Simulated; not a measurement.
Input:

```yaml
crystal:
  periodic: [false, false, false]
  atoms:
    - { symbol: W, position_ang: [0.0, 0.0, 0.0] }
    - { symbol: Cl, position_ang: [0.0, 0.0, 2.74] }
    - { symbol: O, position_ang: [1.94, 0.0, 0.0] }
    - { symbol: H, position_ang: [2.2771, -0.9519, -0.0197] }
    - { symbol: O, position_ang: [0.0, 1.94, 0.0] }
    - { symbol: H, position_ang: [-0.6343, 2.2771, -0.71] }
    - { symbol: F, position_ang: [-1.85, 0.0, 0.0] }
    - { symbol: F, position_ang: [0.0, -1.85, 0.0] }
    - { symbol: F, position_ang: [0.0, 0.0, -1.85] }
    - { symbol: O, position_ang: [1.4721, 1.5335, 0.7063] }
    - { symbol: H, position_ang: [2.2027, 1.0805, 1.2365] }
    - { symbol: H, position_ang: [1.039, 1.0824, 1.9242] }
basis:
  gaussian: { orbitals: def2-SVP }
hamiltonian:
  xc: pbe
relax:
  f_tol: 0.15
  max_steps: 25
  restrain:
    - { distance: [0, 9], at: 3.14, k: 30.0 }
    - { distance: [11, 1], at: 2.57, k: 30.0 }
    - { distance: [0, 1], at: 2.39, k: 30.0 }
    - { distance: [11, 9], at: 1.01, k: 30.0 }
```

Launched with:

```bash
$ dft run input.yaml --threads 4 --pin off --max-ram 5120MiB --backend cpu --events-out ev --progress --plain --runs-dir out
```

Hardware: 4 threads of Arm Neoverse V2, with other jobs on the host.

Problem. Roughly how long does this run take, and how much memory?

Solution. 33 s, with a peak of 0.24 GiB, for 11 ionic steps.
